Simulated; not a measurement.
**Molecular dynamics of BFHInO**

Input file:

```yaml
crystal:
  periodic: [false, false, false]
  atoms:
    - { symbol: F, position_ang: [-1.288771, 0.04484, -0.440846] }
    - { symbol: In, position_ang: [0.219402, -2.043066, 1.210517] }
    - { symbol: B, position_ang: [-2.6e-05, 0.521172, -0.316774] }
    - { symbol: O, position_ang: [0.895974, -0.193603, 0.356766] }
    - { symbol: H, position_ang: [0.223321, 1.596956, -0.851063] }
basis:
  gaussian: { orbitals: def2-SVP }
hamiltonian:
  xc: pbe
  dispersion: d4
md:
  timestep: 0.5
  n_steps: 266
  ensemble: nvt_langevin
  temperature: 300.0
  initial_velocities: maxwell_boltzmann
  seed: 532515
  friction: 0.02
```

Launched with:

```bash
$ dft run input.yaml --threads 2 --pin off --max-ram 3072MiB --backend cpu --events-out ev --progress --plain --runs-dir out
```

It starts from a relaxed structure.

Output, in part (step lines, the closing report, with atoms numbered from 0):

```
md step     0: t =     0.00 fs  T =   240.0 K  F+E_penalty+E_count = -10624.49475043 eV  E_kin = 0.155112 eV  (26 SCF iters)
[... lines left out ...]
Total energy: -10624.41180337 eV, -390.4399322887 hartree
Atom 0 at    -1.695413     0.025044    -0.660094 Å, force     0.818170     0.828961     0.345228 eV/Å
Atom 1 at     0.404041    -2.081129     0.985983 Å, force     0.006032     0.407885    -0.229071 eV/Å
Atom 2 at    -0.506873     0.671297    -0.288512 Å, force     0.169681    -0.817073    -0.217326 eV/Å
Atom 3 at     0.523302    -0.090899     0.138628 Å, force    -0.651463     0.201457     0.080449 eV/Å
Atom 4 at    -0.398227     1.912053    -0.407495 Å, force    -0.342419    -0.621230     0.020720 eV/Å
Dipole moment:     0.205422    -0.679097     0.378869 e Å
```

The steps, from the saved trajectory:

```json
{"time (fs)": "0.0", "T (K)": "240", "potential energy less start (eV)": "0.000"}
{"time (fs)": "4.0", "T (K)": "126", "potential energy less start (eV)": "0.022"}
{"time (fs)": "8.0", "T (K)": "135", "potential energy less start (eV)": "0.036"}
{"time (fs)": "12.0", "T (K)": "171", "potential energy less start (eV)": "0.027"}
{"time (fs)": "16.0", "T (K)": "224", "potential energy less start (eV)": "0.011"}
{"time (fs)": "20.0", "T (K)": "236", "potential energy less start (eV)": "0.025"}
{"time (fs)": "24.0", "T (K)": "186", "potential energy less start (eV)": "0.076"}
{"time (fs)": "28.0", "T (K)": "141", "potential energy less start (eV)": "0.074"}
{"time (fs)": "32.0", "T (K)": "141", "potential energy less start (eV)": "0.034"}
{"time (fs)": "36.0", "T (K)": "141", "potential energy less start (eV)": "0.041"}
{"time (fs)": "40.0", "T (K)": "201", "potential energy less start (eV)": "0.061"}
{"time (fs)": "44.0", "T (K)": "208", "potential energy less start (eV)": "0.081"}
{"time (fs)": "48.0", "T (K)": "159", "potential energy less start (eV)": "0.073"}
{"time (fs)": "52.0", "T (K)": "188", "potential energy less start (eV)": "0.087"}
{"time (fs)": "56.0", "T (K)": "229", "potential energy less start (eV)": "0.061"}
{"time (fs)": "60.0", "T (K)": "284", "potential energy less start (eV)": "0.076"}
{"time (fs)": "64.0", "T (K)": "381", "potential energy less start (eV)": "0.116"}
{"time (fs)": "68.0", "T (K)": "350", "potential energy less start (eV)": "0.087"}
{"time (fs)": "72.0", "T (K)": "398", "potential energy less start (eV)": "0.099"}
{"time (fs)": "76.0", "T (K)": "381", "potential energy less start (eV)": "0.090"}
{"time (fs)": "80.0", "T (K)": "316", "potential energy less start (eV)": "0.103"}
{"time (fs)": "84.0", "T (K)": "311", "potential energy less start (eV)": "0.095"}
{"time (fs)": "88.0", "T (K)": "317", "potential energy less start (eV)": "0.083"}
{"time (fs)": "92.0", "T (K)": "261", "potential energy less start (eV)": "0.126"}
{"time (fs)": "96.0", "T (K)": "278", "potential energy less start (eV)": "0.096"}
{"time (fs)": "100.0", "T (K)": "339", "potential energy less start (eV)": "0.051"}
{"time (fs)": "104.0", "T (K)": "387", "potential energy less start (eV)": "0.048"}
{"time (fs)": "108.0", "T (K)": "403", "potential energy less start (eV)": "0.082"}
{"time (fs)": "112.0", "T (K)": "350", "potential energy less start (eV)": "0.085"}
{"time (fs)": "116.0", "T (K)": "378", "potential energy less start (eV)": "0.084"}
{"time (fs)": "120.0", "T (K)": "421", "potential energy less start (eV)": "0.048"}
{"time (fs)": "124.0", "T (K)": "231", "potential energy less start (eV)": "0.146"}
{"time (fs)": "128.0", "T (K)": "305", "potential energy less start (eV)": "0.071"}
{"time (fs)": "132.0", "T (K)": "306", "potential energy less start (eV)": "0.094"}
```

All steps were run. The mean temperature of the second half is 12 % above the set value. A run of 0.13 ps of so small a system gives no equilibrium averages.

The same pairs are bonded in the first frame and the last. Pairs count as bonded within 1.25 times the sum of covalent radii (0.12 Å more for H–H).

Last frame:

```xyz
5
Properties=species:S:1:pos:R:3
F -1.695 0.025 -0.660
In 0.404 -2.081 0.986
B -0.507 0.671 -0.288
O 0.523 -0.091 0.139
H -0.398 1.912 -0.407
```

Run time: 6.9 min on 2 threads of Arm Neoverse N1, with other jobs on the host, peak memory 0.12 GiB.
